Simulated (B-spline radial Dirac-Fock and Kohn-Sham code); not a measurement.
## Th⁺: photoemission with 104 eV photons

System: the Th⁺ ion, [Rn] 6d1 7s2.

Input file task.json (cfg lists n, l and occupation; rrms is the nuclear radius in fm):

```json
{"items": [{
  "Z": 90,
  "q": 1,
  "cfg": [[1, 0, 2], [2, 0, 2], [2, 1, 6], [3, 0, 2], [3, 1, 6], [3, 2, 10], [4, 0, 2], [4, 1, 6], [4, 2, 10], [4, 3, 14], [5, 0, 2], [5, 1, 6], [5, 2, 10], [6, 0, 2], [6, 1, 6], [6, 2, 1], [7, 0, 2]],
  "A": 232,
  "rrms": 5.7848,
  "do": ["binding", "quiet", "photo", "scan"],
  "hv": [49.3, 60, 63.3, 104.0, 200, 348.0, 887.0, 1000, 1690.0, 2000, 7810.0, 9251.7, 12000, 15000, 80000, 91000.0]
}]}
```

Run with: `python xray_run.py task.json out`

Level of theory: the independent-particle Dirac-Slater model, thresholds from Dirac-Fock; an atomic code on a B-spline grid. The asymmetry parameter β is from the dipole term alone. Kinetic energies are from the vacuum level. Open shells are spread statistically over j, without multiplet splitting.

The last column is dσ/dΩ = σ/(4π) · [1 − (β/2) P₂(cos θ)] at θ = 0° from the beam of unpolarised light.

```
  subshell  electrons  binding (eV)  kinetic (eV)  σ (kb)      β  dσ/dΩ (kb/sr)
   P1 (6s)          2         61.77         42.23    63.2  -0.27           5.70
P2 (6p1/2)          2         41.37         62.63     221   1.35           5.74
P3 (6p3/2)          4         33.07         70.93       ?      ?              ?
P4 (6d3/2)        0.4         12.49         91.51    16.4   1.93         0.0462
P5 (6d5/2)        0.6         12.08         91.92    19.8   1.98            ≈ 0
   Q1 (7s)          2         11.32         92.68    12.8   0.46          0.787
```

Question: What are σ and β for P3 (6p3/2)?

Answer: σ = 230 kb, the largest of all subshells and 41 % of the total, and β = 0.08, which gives dσ/dΩ = 17.5 kb/sr.

At such low photon energies correlation between channels can change these cross sections by tens of per cent.

Values without a named source are computed, but for edge energies of neutral atoms, which are taken from tables.
